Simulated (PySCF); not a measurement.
## Correlation energy of Po⁴⁺ (polonium, charge +4)

Starting occupation: [Xe] 4f14 5d10 6s2. All numbers are calculated (PySCF 2.14, X2C-1e with screened-nucleus spin-orbit coupling, Gaussian nucleus, in x2c-TZVPPall-2c (11s11p9d3f, 110 functions)). Frozen: [Kr] 4d10 4f14; 20 electrons correlated; the 24 highest virtual spinors left out.

MP2 pair energies summed by pair of shells (mhartree):

```tsv
pair	energy	share (%)
5d3/2-5d5/2	-116.27	23.2
5d5/2-5d5/2	-84.71	16.9
5d5/2-6s1/2	-64.37	12.8
5d3/2-6s1/2	-41.96	8.4
5d3/2-5d3/2	-36.12	7.2
5d5/2-5p3/2	-28.52	5.7
6s1/2-6s1/2	-21.39	4.3
5d3/2-5p3/2	-20.29	4.1
5d5/2-5p1/2	-14.33	2.9
5p3/2-5p3/2	-11.00	2.2
5p1/2-5p3/2	-9.91	2.0
5d3/2-5p1/2	-9.16	1.8
5d5/2-5s1/2	-9.12	1.8
5p3/2-6s1/2	-8.58	1.7
5p3/2-5s1/2	-6.76	1.3
5d3/2-5s1/2	-6.11	1.2
5p1/2-5s1/2	-3.37	0.7
5p1/2-6s1/2	-3.28	0.7
5p1/2-5p1/2	-2.64	0.5
5s1/2-5s1/2	-1.93	0.4
5s1/2-6s1/2	-1.13	0.2
```

Total MP2 correlation energy: -500.95 mhartree.

This basis was not built for core-valence correlation, so the inner-shell part is incomplete.
